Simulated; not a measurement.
Reactions of CH4ClFSi, SMILES `FC([SiH3])Cl`.

Isolated molecules relaxed with PBE0-D4/def2-TZVP; ΔE leaves out vibrations. CBS: MP2 limit from def2 TZ/QZ plus the TZ coupled-cluster correction, frozen cores. This one scheme is used for every species. DFT in def2-TZVPP. B3LYP here is the variant with VWN-RPA as its local correlation; programs differ in this. Elements past krypton have def2 core potentials. For Br, Ga, Mg, Te outer-core shells are correlated without core-valence functions, which leaves a few kJ/mol of doubt a bond. Scalar relativity is left out up to krypton. Each species was taken in one conformer, which may not be the lowest.

```json
{"reaction": "`FC([SiH3])Cl` + H₂O → `OC([SiH3])Cl` + H–F", "B3LYP-D4 (eV)": "-0.11", "MP2/CBS(def2) (eV)": "-0.19", "ωB97X-V (eV)": "-0.09", "CCSD(T)/CBS(def2) (eV)": "-0.15"}
{"reaction": "`FC([SiH3])Cl` → `FCCl` + `[SiH2]`", "B3LYP-D4 (eV)": "2.18", "MP2/CBS(def2) (eV)": "2.42", "ωB97X-V (eV)": "2.33", "CCSD(T)/CBS(def2) (eV)": "2.22"}
{"reaction": "`FC([SiH3])Cl` + `[F][Ga]([F])[SiH3]` → `F[SiH2]C(F)Cl` + `[F][GaH][SiH3]`", "B3LYP-D4 (eV)": "-0.30", "MP2/CBS(def2) (eV)": "-0.31", "ωB97X-V (eV)": "-0.28", "CCSD(T)/CBS(def2) (eV)": "-0.32"}
{"reaction": "`FC([SiH3])Cl` + HBr → `[SiH3]C(Cl)Br` + H–F", "B3LYP-D4 (eV)": "-0.23", "MP2/CBS(def2) (eV)": "-0.56", "ωB97X-V (eV)": "-0.19", "CCSD(T)/CBS(def2) (eV)": "-0.40"}
{"reaction": "`FC([SiH3])Cl` + H₂Te → `FC([SiH3])[TeH]` + HCl", "B3LYP-D4 (eV)": "-0.21", "MP2/CBS(def2) (eV)": "-0.35", "ωB97X-V (eV)": "-0.16", "CCSD(T)/CBS(def2) (eV)": "-0.29"}
{"reaction": "`FC([SiH3])Cl` + `FC[SiH3]` → `F[C@@H]([SiH3])[C@@H](F)Cl` + SiH₄", "B3LYP-D4 (eV)": "0.03", "MP2/CBS(def2) (eV)": "0.01", "ωB97X-V (eV)": "-0.02", "CCSD(T)/CBS(def2) (eV)": "0.01"}
{"reaction": "`FC([SiH3])Cl` + `SC1CO1` → `[SiH3]SC1CO1` + `FCCl`", "B3LYP-D4 (eV)": "-0.81", "MP2/CBS(def2) (eV)": "-0.89", "ωB97X-V (eV)": "-0.81", "CCSD(T)/CBS(def2) (eV)": "-0.83"}
{"reaction": "`FC([SiH3])Cl` → `[CH]F` + `[SiH3]Cl`", "B3LYP-D4 (eV)": "2.42", "MP2/CBS(def2) (eV)": "2.60", "ωB97X-V (eV)": "2.45", "CCSD(T)/CBS(def2) (eV)": "2.37"}
{"reaction": "`FC([SiH3])Cl` + `O[SiH](F)C[SiH3]` → `F[SiH]([SiH3])C[SiH3]` + `OC(F)Cl`", "B3LYP-D4 (eV)": "1.31", "MP2/CBS(def2) (eV)": "1.52", "ωB97X-V (eV)": "1.28", "CCSD(T)/CBS(def2) (eV)": "1.41"}
{"reaction": "`FC([SiH3])Cl` + `[OH][Mg][Cl]` → `[SiH3][O][Mg][Cl]` + `FCCl`", "B3LYP-D4 (eV)": "-1.45", "MP2/CBS(def2) (eV)": "-1.49", "ωB97X-V (eV)": "-1.44", "CCSD(T)/CBS(def2) (eV)": "-1.48"}
```

Largest T1 diagnostic: 0.018, for `[CH]F`.

Wall-clock times of runs on species here (2 to 14 atoms): PBE0-D4/def2-TZVPP single point (26 runs), 0.15 to 5.5 s each on 2 to 4 threads, plus one NVIDIA H100 GPU for one of the runs; wB97X-V/def2-TZVPP single point (26 runs), 0.4 to 16 s each on 2 to 4 threads, plus one NVIDIA H100 GPU for one of the runs; PBE0-D4/def2-TZVP relaxation (25 runs), 0.65 to 72 s each on 2 to 4 threads, plus one NVIDIA H100 GPU for one of the runs; CCSD(T)/def2-TZVPP single point (26 runs), 0.25 s to 5.8 min each on 2 to 4 threads, plus one NVIDIA H100 GPU for one of the runs. They ran on various AMD EPYC and Arm Neoverse processors (where recorded). Some hosts and some GPUs were shared, so the times are rough. The program was a development build.
